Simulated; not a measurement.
## Nudged elastic band run: ClF3H2Ti

Input file:

```yaml
crystal:
  periodic: [false, false, false]
  atoms:
    - { symbol: Ti, position_ang: [-0.752, 0.12791, -0.63987] }
    - { symbol: Cl, position_ang: [0.364141, -1.698111, -1.026488] }
    - { symbol: F, position_ang: [-2.045188, 0.255061, -1.758009] }
    - { symbol: F, position_ang: [-1.397398, 0.104108, 0.948122] }
    - { symbol: F, position_ang: [0.268012, 1.493947, -0.819323] }
    - { symbol: H, position_ang: [1.829577, -0.445841, 1.430909] }
    - { symbol: H, position_ang: [1.732857, 0.162827, 1.864659] }
basis:
  gaussian: { orbitals: def2-SVP }
hamiltonian:
  xc: { name: BHLYP }
neb:
  order_check: false
  images: 5
  f_tol: 0.03
  max_iterations: 60
  final_atoms:
    - { symbol: Ti, position_ang: [-0.71632253, 0.39327492, 0.20750101] }
    - { symbol: Cl, position_ang: [1.55814001, -1.59626819, -0.61660211] }
    - { symbol: F, position_ang: [-1.52660278, -0.56634551, -0.97478184] }
    - { symbol: F, position_ang: [-1.8427563, 1.51496527, 0.86015048] }
    - { symbol: F, position_ang: [0.70965867, 1.27393113, -0.2710845] }
    - { symbol: H, position_ang: [2.21306765, -0.49985875, -0.74212335] }
    - { symbol: H, position_ang: [-0.39518372, -0.51979786, 1.53694031] }
  initial_path:
    images:
      - { positions_ang: [[-0.752, 0.12791, -0.63987], [0.364141, -1.698111, -1.026488], [-2.045188, 0.255061, -1.758009], [-1.397398, 0.104108, 0.948122], [0.268012, 1.493947, -0.819323], [1.829577, -0.445841, 1.430909], [1.732857, 0.162827, 1.864659]] }
      - { positions_ang: [[-0.69505727, 0.23872132, -0.49261095], [0.57288747, -1.76853571, -0.90500767], [-1.87783002, 0.14155572, -1.66476821], [-1.45102991, 0.21172764, 1.02787264], [0.26130465, 1.60921564, -0.78960234], [1.64040829, -0.54712473, 1.16653529], [1.54931779, 0.11434113, 1.65758125]] }
      - { positions_ang: [[-0.63811454, 0.34953264, -0.3453519], [0.78163395, -1.83896042, -0.78352734], [-1.71047205, 0.02805043, -1.57152743], [-1.50466181, 0.31934728, 1.10762329], [0.25459729, 1.72448428, -0.75988168], [1.45123959, -0.64840847, 0.90216157], [1.36577858, 0.06585525, 1.45050349]] }
      - { positions_ang: [[-0.58117181, 0.46034397, -0.19809285], [0.99038042, -1.90938513, -0.66204701], [-1.54311407, -0.08545485, -1.47828664], [-1.55829372, 0.42696693, 1.18737393], [0.24788994, 1.83975291, -0.73016103], [1.26207088, -0.7496922, 0.63778786], [1.18223937, 0.01736938, 1.24342574]] }
      - { positions_ang: [[-0.62622205, 0.43798762, -0.0628949], [1.17963362, -1.80501282, -0.64689871], [-1.53761031, -0.24575174, -1.31045171], [-1.65311458, 0.78963304, 1.07829945], [0.40181285, 1.65114565, -0.57713552], [1.5790698, -0.66641438, 0.17781746], [0.65643167, -0.16168637, 1.34126393]] }
      - { positions_ang: [[-0.67127229, 0.41563127, 0.07230305], [1.36888682, -1.70064051, -0.63175041], [-1.53210654, -0.40604863, -1.14261677], [-1.74793544, 1.15229916, 0.96922496], [0.55573576, 1.46253839, -0.42411001], [1.89606872, -0.58313657, -0.28215295], [0.13062397, -0.34074211, 1.43910212]] }
      - { positions_ang: [[-0.71632253, 0.39327492, 0.20750101], [1.55814001, -1.59626819, -0.61660211], [-1.52660278, -0.56634551, -0.97478184], [-1.8427563, 1.51496527, 0.86015048], [0.70965867, 1.27393113, -0.2710845], [2.21306765, -0.49985875, -0.74212335], [-0.39518372, -0.51979786, 1.53694031]] }
```

Launched with:

```bash
$ dft run input.yaml --threads 2 --pin off --max-ram 3072MiB --backend cpu --events-out ev --progress --plain --runs-dir out
```

Output, in part (warnings, iteration lines, the closing report on the highest movable image, with atoms numbered from 0):

```
NEB end point (image 0): max|allowed force component| = 1.230e-2 eV/Å (the criterion of neb.relax_end_points is 1.000e-2)
NEB end point (image 6): max|allowed force component| = 2.872e-2 eV/Å (the criterion of neb.relax_end_points is 1.000e-2)
NEB iter   1: max|band force component| = 6.083e0 eV/Å  barrier→ = 3.2172 eV  barrier← = 1.8886 eV  Δτ_max = 0.2000 Å  (222 SCF iters)
NEB iter   2: max|band force component| = 2.252e0 eV/Å  barrier→ = 2.1262 eV  barrier← = 0.7976 eV  Δτ_max = 0.1994 Å  (211 SCF iters)
NEB iter   3: max|band force component| = 9.999e-1 eV/Å  barrier→ = 1.7628 eV  barrier← = 0.4342 eV  Δτ_max = 0.2000 Å  (189 SCF iters)
NEB iter   4: max|band force component| = 1.800e0 eV/Å  barrier→ = 1.9472 eV  barrier← = 0.6186 eV  Δτ_max = 0.1000 Å  (188 SCF iters)
NEB iter   5: max|band force component| = 4.953e-1 eV/Å  barrier→ = 1.8837 eV  barrier← = 0.5551 eV  CI = image 3  Δτ_max = 0.2000 Å  (185 SCF iters)
NEB iter   6: max|band force component| = 6.089e-1 eV/Å  barrier→ = 1.8157 eV  barrier← = 0.4871 eV  CI = image 3  Δτ_max = 0.1005 Å  (192 SCF iters)
NEB iter   7: max|band force component| = 3.892e-1 eV/Å  barrier→ = 1.8048 eV  barrier← = 0.4762 eV  CI = image 3  Δτ_max = 0.0997 Å  (184 SCF iters)
NEB iter   8: max|band force component| = 6.494e-1 eV/Å  barrier→ = 1.7944 eV  barrier← = 0.4658 eV  CI = image 3  Δτ_max = 0.0500 Å  (186 SCF iters)
NEB iter   9: max|band force component| = 2.305e-1 eV/Å  barrier→ = 1.7898 eV  barrier← = 0.4612 eV  CI = image 3  Δτ_max = 0.0995 Å  (184 SCF iters)
NEB iter  10: max|band force component| = 1.735e-1 eV/Å  barrier→ = 1.7884 eV  barrier← = 0.4599 eV  CI = image 3  Δτ_max = 0.0998 Å  (185 SCF iters)
NEB iter  11: max|band force component| = 1.661e-1 eV/Å  barrier→ = 1.7879 eV  barrier← = 0.4593 eV  CI = image 3  Δτ_max = 0.0500 Å  (177 SCF iters)
NEB iter  12: max|band force component| = 1.160e-1 eV/Å  barrier→ = 1.7874 eV  barrier← = 0.4589 eV  CI = image 3  Δτ_max = 0.0500 Å  (178 SCF iters)
NEB iter  13: max|band force component| = 4.383e-2 eV/Å  barrier→ = 1.7874 eV  barrier← = 0.4588 eV  CI = image 3  Δτ_max = 0.1000 Å  (172 SCF iters)
NEB iter  14: max|band force component| = 6.541e-2 eV/Å  barrier→ = 1.7873 eV  barrier← = 0.4588 eV  CI = image 3  Δτ_max = 0.0506 Å  (169 SCF iters)
NEB iter  15: max|band force component| = 6.501e-2 eV/Å  barrier→ = 1.7873 eV  barrier← = 0.4588 eV  CI = image 3  Δτ_max = 0.0250 Å  (159 SCF iters)
NEB iter  16: max|band force component| = 3.561e-2 eV/Å  barrier→ = 1.7873 eV  barrier← = 0.4588 eV  CI = image 3  Δτ_max = 0.0250 Å  (143 SCF iters)
NEB iter  17: max|band force component| = 2.570e-2 eV/Å  barrier→ = 1.7873 eV  barrier← = 0.4588 eV  CI = image 3  Δτ_max = 0.0000 Å  (290 SCF iters)
Total energy: -43808.27860771 eV, -1609.9245445156 hartree
Atom 0 at    -0.414613     0.350302    -0.077169 Å, force    -0.000003    -0.000534     0.000839 eV/Å
Atom 1 at     1.501092    -1.192430    -0.917993 Å, force    -0.000273     0.000469     0.000284 eV/Å
Atom 2 at    -1.560042    -0.551044    -0.985844 Å, force    -0.000435    -0.000260    -0.000298 eV/Å
Atom 3 at    -1.390545     1.085717     1.133256 Å, force     0.000156    -0.000257    -0.000164 eV/Å
Atom 4 at     0.318119     1.702938    -0.840992 Å, force     0.000553     0.001071    -0.001004 eV/Å
Atom 5 at     1.094171    -0.940766     0.457950 Å, force    -0.000200    -0.000059    -0.000095 eV/Å
Atom 6 at     0.451819    -0.454817     1.230792 Å, force     0.000201    -0.000431     0.000438 eV/Å
Dipole moment:     0.188412    -0.168303     0.177516 e Å
```

The forces met the threshold. Neighbouring images differ by up to 1.4 eV, so the band resolves the path poorly. A vibrational analysis at the climbing image gives one clearly imaginary mode, 720i cm⁻¹: a first-order saddle point. The orbitals stay closed-shell, which can raise the energy where a bond breaks towards radicals; this wasn't checked here.

Final band (atoms are numbered from 1 in the order of the input):

```
image  path coordinate (Å)  energy (kJ/mol)  H6–H7 (Å)  Ti1–H7 (Å)  Cl2–H6 (Å)
    0                 0.00              0.0       0.75        3.53        3.12
    1                 1.45              0.4       0.75        3.65        3.14
    2                 2.89             35.5       0.75        2.71        2.41
    3                 4.34            172.5       1.12        1.76        1.46
    4                 5.38            137.6       2.16        1.66        1.28
    5                 6.43            132.0       2.99        1.65        1.28
    6                 7.47            128.2       3.46        1.64        1.28
```

Time of the run: 110 s on 2 threads of AMD EPYC 9R45 96-Core Processor (Zen 5), on a shared host, peak memory 0.28 GiB.
